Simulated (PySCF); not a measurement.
From one molecule to another.

First species: C5H3Cl.
Geometry (PBE0-D3(BJ)/def2-SVP, Å), atoms numbered from 1 in this order:
```xyz
9
C5H3Cl angstrom
C      2.3248   -0.7980    0.5371
C      1.1194   -0.7556    0.6177
C     -0.3350   -0.7075    0.6823
Cl    -0.9303   -1.6006    2.1489
C     -0.8552    0.6529    0.6752
C     -1.2907    1.7801    0.6445
H      3.3970   -0.8340    0.4738
H     -0.7564   -1.2637   -0.1704
H     -1.6771    2.7827    0.6248
```

Second species: C₆H₄BrNO₂.
Atom-mapped SMILES: `[O:1]=[N+:2]([O-:3])[c:4]1[cH:5][cH:6][cH:7][c:8]([Br:9])[cH:10]1` (hydrogens: H11 on C5; H12 on C6; H13 on C7; H14 on C10)

Levels: B3LYP/def2-SVPD for dipole moment, HOMO energy, LUMO energy, HOMO–LUMO gap, static isotropic polarisability and electronic spatial extent ⟨r²⟩ about the centre of nuclear charge; TDDFT B3LYP/def2-SVPD for lowest singlet excitation; PBE0-D3(BJ)/def2-SVP for rotational constant A and rotational constant C. Geometries: PBE0-D3(BJ)/def2-SVP. All species are isolated and taken at one optimised geometry, non-relativistic unless stated; the electronic structure was computed with PySCF and density fitting.

Dipoles, sizes and rotational constants follow the conformer. The torsions of the flexible species, by atom-mapped SMILES:
- `[O:1]=[N+:2]([O-:3])[c:4]1[cH:5][cH:6][cH:7][c:8]([Br:9])[cH:10]1`: O1–N2–C4–C5 0°

(1) Which of the two has the higher static isotropic polarisability, and by how much?

(2) Which of the two has the higher HOMO energy, and by how much?

(3) Which has the higher rotational constant A?

(4) Which has the higher S1 energy?

(5) Which has the higher LUMO energy?

(6) Which of the two has the higher rotational constant C, and by how much?

(7) Which of the two has the higher HOMO–LUMO gap, and by how much?

(8) Which of the two has the higher dipole moment, and by how much?

Answers

(1) The second: 109.9 au against 72.0 au, a difference of 37.9 au.

(2) The second: -7.56 eV against -7.97 eV, a difference of 0.41 eV.

(3) The first: 3.043 GHz against 2.129 GHz, a difference of 0.914 GHz.

(4) The first: 5.45 eV against 3.87 eV, a difference of 1.58 eV.

(5) The first: -1.45 eV against -3.08 eV, a difference of 1.63 eV.

(6) The first: 1.526 GHz against 0.395 GHz, a difference of 1.131 GHz.

(7) The first: 6.52 eV against 4.48 eV, a difference of 2.04 eV.

(8) The second: 4.02 D against 1.78 D, a difference of 2.24 D.

On the first: The 10 singlets span 5.45 to 7.21 eV, and their oscillator strengths add up to 0.26.

On the second: No computed singlet falls in the visible range (750 to 380 nm, 1.65 to 3.26 eV); S1 lies 0.61 eV above its blue end. The polarisability is 16.28 Å³ as a volume (1 au = 0.148185 Å³), or 1.12 au for each of the 98 electrons. Relativistic effects, spin–orbit coupling among them, are left out although an element past zinc is present.

Wall time of the runs with 9 to 14 atoms in the input: TDDFT B3LYP/def2-SVPD (2 runs), 71 to 77 s each; PBE0-D3(BJ)/def2-SVP geometry optimisation (2 runs), 14 s to 2.5 min each. They ran on one thread of Arm Neoverse V1 (where recorded). This isn't a like-for-like benchmark. Some hosts were shared, so the times are rough.
